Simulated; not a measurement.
The gradient vanishes at this geometry of Pb2H4 (point group D2h).

```xyz
6

Pb     0.0000     0.0000    -1.6000
Pb     0.0000     0.0000     1.6000
H      0.0000     0.0000    -3.4666
H      0.0000     0.0000     3.4666
H      1.1866     0.0000     0.0000
H     -1.1866     0.0000     0.0000
```
Charge 0, spin multiplicity 1.

Minimum or saddle, according to PBE/def2-TZVP with def2 ECPs, restricted?

Saddle of order 3, 1155i, 293i, 256i cm⁻¹. Harmonic wavenumbers (cm⁻¹): 1155i, 293i, 256i, 129, 316, 376, 478, 946, 1122, 1245, 1410, 1495. The lowest imaginary mode moves mainly H6, H5, H4, H3. Stepping along it and relaxing lowers the energy by 71.0 kcal/mol: the network is kept, and the end is three-dimensional, 7 bonds (2 H with 2 neighbours, 2 Pb with 4 neighbours) (that point against this one: Pb–Pb 3.32 against 3.20 Å; H–Pb 1.86/2.05 against 1.87/1.99 Å; sorted bond angles differing by up to 90°; H–Pb–H–Pb torsions 1/89° against 0/180°), and the point group is then C2v (minimum). Spin–orbit coupling is left out, which matters for heavy atoms.
